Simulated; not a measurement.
Born–Oppenheimer molecular dynamics of BCl$_{2}$H$_{4}$NO (9 atoms, charge 0, multiplicity 1). It starts at the highest image of a converged band, a first-order saddle point between two minima.

Method: RKS PBE-D4/def2-SVP.

```
ensemble                      : NVE (velocity Verlet)
time step                     : 0.5 fs
steps asked                   : 200
starting velocities drawn for : 100 K
seed                          : 7965
```

Frames 0.5 fs apart, positions in Å, forces in eV/Å.

Velocities at 55 fs (Å/ps):

```
B 3.10 2.44 0.36
N 0.09 -1.81 -8.87
H 4.45 13.12 -17.91
H -18.53 1.85 -6.37
Cl -2.37 1.58 2.82
Cl 0.91 0.97 2.90
O 0.15 -6.31 -2.25
H 24.94 -1.03 -0.62
H 3.55 -4.65 -21.12
```

```xyz
9
Properties=species:S:1:pos:R:3:forces:R:3 time_fs=55 energy_less_start_eV=-0.167 T=286
B -0.211 0.650 0.224 0.49 -3.08 -0.53
N 0.069 -0.191 1.857 0.27 -1.59 -2.19
H -0.539 -0.986 2.088 -1.30 0.58 -0.11
H 0.928 -0.794 1.849 0.25 1.35 -0.49
Cl 1.468 0.044 -0.522 -0.25 0.67 0.07
Cl -1.522 -0.549 -0.522 0.18 0.51 0.41
O -0.534 1.984 0.166 0.35 -0.26 0.89
H -0.559 2.154 -0.791 -0.11 0.40 -0.14
H 0.111 0.454 2.593 0.13 1.42 2.09
9
Properties=species:S:1:pos:R:3:forces:R:3 time_fs=55.5 energy_less_start_eV=-0.164 T=282
B -0.209 0.651 0.225 0.50 -3.21 -0.53
N 0.069 -0.192 1.852 0.17 -1.24 -2.31
H -0.539 -0.979 2.079 -1.52 0.35 -0.03
H 0.919 -0.791 1.845 0.56 1.16 -0.51
Cl 1.466 0.045 -0.521 -0.22 0.67 0.04
Cl -1.522 -0.549 -0.521 0.16 0.50 0.40
O -0.534 1.980 0.165 0.32 -0.13 0.90
H -0.547 2.154 -0.791 -0.11 0.40 -0.15
H 0.113 0.454 2.585 0.13 1.50 2.18
9
Properties=species:S:1:pos:R:3:forces:R:3 time_fs=56 energy_less_start_eV=-0.185 T=305
B -0.207 0.652 0.225 0.49 -3.31 -0.52
N 0.070 -0.193 1.847 0.03 -0.62 -2.13
H -0.542 -0.971 2.070 -1.68 0.14 0.04
H 0.911 -0.786 1.841 0.88 0.92 -0.52
Cl 1.465 0.046 -0.520 -0.17 0.67 0.01
Cl -1.521 -0.548 -0.519 0.14 0.47 0.38
O -0.534 1.977 0.164 0.30 0.00 0.87
H -0.535 2.155 -0.792 -0.10 0.40 -0.12
H 0.115 0.456 2.582 0.11 1.33 1.99
9
Properties=species:S:1:pos:R:3:forces:R:3 time_fs=56.5 energy_less_start_eV=-0.225 T=349
B -0.206 0.651 0.224 0.48 -3.37 -0.50
N 0.070 -0.194 1.842 -0.17 0.15 -1.71
H -0.549 -0.962 2.061 -1.74 0.00 0.08
H 0.906 -0.779 1.834 1.18 0.65 -0.52
Cl 1.464 0.047 -0.518 -0.13 0.66 -0.02
Cl -1.520 -0.548 -0.518 0.13 0.45 0.36
O -0.534 1.974 0.163 0.29 0.12 0.81
H -0.523 2.156 -0.793 -0.10 0.38 -0.05
H 0.118 0.463 2.584 0.07 0.96 1.56
9
Properties=species:S:1:pos:R:3:forces:R:3 time_fs=57 energy_less_start_eV=-0.275 T=403
B -0.204 0.650 0.224 0.46 -3.39 -0.48
N 0.070 -0.196 1.836 -0.41 0.95 -1.15
H -0.560 -0.954 2.052 -1.70 -0.06 0.10
H 0.903 -0.770 1.827 1.41 0.40 -0.50
Cl 1.463 0.048 -0.517 -0.08 0.64 -0.06
Cl -1.520 -0.547 -0.516 0.11 0.42 0.35
O -0.533 1.971 0.163 0.28 0.22 0.71
H -0.512 2.159 -0.795 -0.09 0.36 0.05
H 0.121 0.471 2.590 0.02 0.47 0.99
9
Properties=species:S:1:pos:R:3:forces:R:3 time_fs=57.5 energy_less_start_eV=-0.326 T=459
B -0.202 0.648 0.224 0.43 -3.37 -0.46
N 0.070 -0.197 1.830 -0.66 1.63 -0.53
H -0.575 -0.946 2.043 -1.53 -0.03 0.08
H 0.904 -0.760 1.818 1.55 0.18 -0.48
Cl 1.462 0.049 -0.515 -0.03 0.63 -0.09
Cl -1.520 -0.547 -0.515 0.08 0.39 0.33
O -0.533 1.968 0.162 0.28 0.30 0.61
H -0.500 2.163 -0.796 -0.09 0.32 0.16
H 0.123 0.481 2.598 -0.03 -0.04 0.39
9
Properties=species:S:1:pos:R:3:forces:R:3 time_fs=58 energy_less_start_eV=-0.373 T=511
B -0.200 0.645 0.223 0.39 -3.30 -0.42
N 0.070 -0.198 1.824 -0.89 2.10 0.05
H -0.594 -0.937 2.035 -1.25 0.09 0.03
H 0.908 -0.749 1.808 1.54 0.02 -0.45
Cl 1.460 0.050 -0.514 0.03 0.61 -0.13
Cl -1.519 -0.546 -0.513 0.06 0.35 0.31
O -0.533 1.964 0.162 0.28 0.36 0.51
H -0.489 2.167 -0.796 -0.09 0.28 0.27
H 0.126 0.490 2.607 -0.07 -0.50 -0.16
9
Properties=species:S:1:pos:R:3:forces:R:3 time_fs=58.5 energy_less_start_eV=-0.415 T=557
B -0.197 0.641 0.223 0.35 -3.20 -0.39
N 0.069 -0.198 1.818 -1.06 2.35 0.55
H -0.616 -0.929 2.027 -0.88 0.25 -0.03
H 0.916 -0.739 1.797 1.38 -0.06 -0.41
Cl 1.459 0.051 -0.513 0.10 0.58 -0.17
Cl -1.518 -0.545 -0.511 0.03 0.31 0.28
O -0.532 1.961 0.161 0.30 0.39 0.42
H -0.478 2.172 -0.797 -0.10 0.24 0.37
H 0.128 0.498 2.615 -0.12 -0.86 -0.63
9
Properties=species:S:1:pos:R:3:forces:R:3 time_fs=59 energy_less_start_eV=-0.451 T=597
B -0.195 0.637 0.222 0.29 -3.06 -0.35
N 0.069 -0.198 1.812 -1.14 2.40 0.94
H -0.640 -0.920 2.018 -0.46 0.42 -0.10
H 0.928 -0.728 1.786 1.08 -0.06 -0.36
Cl 1.458 0.052 -0.511 0.16 0.55 -0.21
Cl -1.518 -0.545 -0.510 0.01 0.26 0.26
O -0.532 1.958 0.161 0.32 0.39 0.35
H -0.467 2.178 -0.796 -0.10 0.20 0.45
H 0.131 0.504 2.622 -0.15 -1.13 -0.98
9
Properties=species:S:1:pos:R:3:forces:R:3 time_fs=59.5 energy_less_start_eV=-0.481 T=631
B -0.193 0.632 0.222 0.23 -2.88 -0.30
N 0.068 -0.198 1.807 -1.14 2.31 1.22
H -0.665 -0.910 2.009 -0.03 0.58 -0.17
H 0.942 -0.718 1.773 0.67 -0.01 -0.31
Cl 1.457 0.053 -0.510 0.23 0.52 -0.26
Cl -1.518 -0.544 -0.508 -0.02 0.22 0.24
O -0.532 1.956 0.161 0.34 0.37 0.32
H -0.457 2.184 -0.794 -0.10 0.17 0.49
H 0.132 0.508 2.627 -0.17 -1.28 -1.22
9
Properties=species:S:1:pos:R:3:forces:R:3 time_fs=60 energy_less_start_eV=-0.506 T=659
B -0.190 0.626 0.221 0.16 -2.67 -0.26
N 0.067 -0.197 1.801 -1.06 2.13 1.38
H -0.690 -0.899 2.000 0.38 0.70 -0.24
H 0.957 -0.708 1.759 0.20 0.06 -0.25
Cl 1.455 0.054 -0.509 0.31 0.49 -0.30
Cl -1.517 -0.543 -0.506 -0.06 0.17 0.21
O -0.531 1.953 0.160 0.36 0.32 0.33
H -0.447 2.191 -0.791 -0.10 0.14 0.49
H 0.134 0.508 2.629 -0.19 -1.33 -1.36
9
Properties=species:S:1:pos:R:3:forces:R:3 time_fs=60.5 energy_less_start_eV=-0.527 T=682
B -0.188 0.620 0.220 0.08 -2.44 -0.21
N 0.066 -0.196 1.796 -0.93 1.90 1.42
H -0.715 -0.885 1.991 0.73 0.77 -0.28
H 0.973 -0.698 1.745 -0.27 0.13 -0.19
Cl 1.454 0.056 -0.507 0.39 0.46 -0.35
Cl -1.516 -0.542 -0.505 -0.09 0.12 0.18
O -0.530 1.950 0.160 0.39 0.23 0.37
H -0.437 2.198 -0.787 -0.09 0.12 0.46
H 0.135 0.506 2.627 -0.20 -1.29 -1.39
```

Of the whole run (100 fs, mean temperature of the second half 658 K): The conserved energy stayed within 0.21 meV per atom of its start (net change -0.096 meV per atom), so the integration is sound. The kinetic energy rose, since the run started high on the potential surface and went downhill. A run of 0.1 ps of so small a system gives no equilibrium averages. The orbitals stay closed-shell, which can raise the energy where a bond breaks towards radicals; this wasn't checked here.

Time of the run: 5.6 min on 2 threads of Arm Neoverse V1, with other jobs on the host, peak memory 0.14 GiB.
